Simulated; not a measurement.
These are the eigenvalues of the occupied orbitals of an atom or ion with whole-number occupations (eV). All-electron calculation, Dirac Kohn-Sham, BLYP, spin-unpolarised, spherical densities, point nucleus. Program: a radial shooting solver on a logarithmic mesh with Libxc functionals.

orbital  eigenvalue
1s1/2     -104044.4
2s1/2     -19110.48
2p1/2     -18397.55
2p3/2     -15320.07
3s1/2     -4748.158
3p1/2     -4425.457
3p3/2     -3724.914
3d3/2     -3207.064
3d5/2     -3061.870
4s1/2     -1173.492
4p1/2     -1030.357
4p3/2     -851.9880
4d3/2     -622.0405
4d5/2     -588.9315
4f5/2     -287.9063
4f7/2     -279.6754
5s1/2     -253.5002
5p1/2     -200.3164
5p3/2     -161.1303
5d3/2      -84.1924
5d5/2      -78.6370
6s1/2      -46.8094
6p1/2      -32.6717
6p3/2      -26.8885

Which element is it, and in what charge state? The configuration may be excited. Open shells, if any, fill j = l - 1/2 first.

Answer. Z = 88, radium, charge +2: Ra2+ in [Rn]. The list shows which subshells hold electrons but not how many an open one holds; the 1s level, -3823.6 hartree, gives Z - s = 87.4 by -(Z - s)^2/2, which with screening and relativity narrows Z to a few neighbours, and the depths of the outer levels then fix element, charge and occupations together.

The calculation behind this needed 0.16 s of wall time on one thread (processor not recorded).
